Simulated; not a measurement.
Reaction: CH2FNOSi (fluoro(isocyanato)silane, SMILES [SiH2](N=C=O)F) → SiH2F (SMILES F[SiH2], doublet) + NCO (SMILES C(=[N])=O, doublet) (the N-Si bond breaks)
Each species at its own B3LYP-D3(BJ)/def2-TZVP minimum, one conformer.

Total energies in hartree. Open shells are spin-unrestricted; no spin-orbit coupling. Correlated methods leave the cores frozen. No relativity. The UHF reference of CNO ([N]=C=O, doublet) is spin-contaminated (<S^2> up to 0.10 over the pure value in the sets run).

```tsv
species	HF/cc-pV(T+d)Z	CCSD(T)/cc-pV(T+d)Z	HF/cc-pV(Q+d)Z	CCSD(T)/cc-pV(Q+d)Z	CCSD(T)/cc-pV(D+d)Z	CCSDT(Q)/cc-pV(D+d)Z
1: CH2FNOSi (fluoro(isocyanato)silane, SMILES O=C=N[SiH2]F)	-556.95792	-557.93855	-556.98427	-558.03556	-557.62558	-557.62866
2: SiH2F (SMILES F[SiH2], doublet)	-389.60431	-389.98995	-389.61844	-390.03521	-389.84503	-389.84616
3: NCO (SMILES [N]=C=O, doublet)	-167.19057	-167.75065	-167.20264	-167.79891	-167.59663	-167.59985
```

### Question
Work out the bond dissociation energy (enthalpy at 298 K, B3LYP-D3(BJ) rigid-rotor harmonic-oscillator terms) in kcal/mol: take Hartree-Fock from cc-pV(Q+d)Z, extrapolate the CCSD(T) correlation energy as X^-3 (X = 3, 4), and add CCSDT(Q) - CCSD(T) in cc-pV(D+d)Z. The further terms named in the bracket sum to -0.00561 hartree. 1 hartree = 627.51 kcal/mol.

### Answer

Species 1: correlation (64·(-1.05129) - 27·(-0.98063))/37 = -1.10285; step -0.00308; E1 = -556.98427 + (-1.10285) + (-0.00308) = -558.09020
Species 2: correlation (64·(-0.41677) - 27·(-0.38564))/37 = -0.43949; step -0.00113; E2 = -389.61844 + (-0.43949) + (-0.00113) = -390.05906
Species 3: correlation (64·(-0.59627) - 27·(-0.56008))/37 = -0.62268; step -0.00322; E3 = -167.20264 + (-0.62268) + (-0.00322) = -167.82854
-1·E1 +1·E2 +1·E3 -0.00561 = 0.19699 hartree = 123.6 kcal/mol.
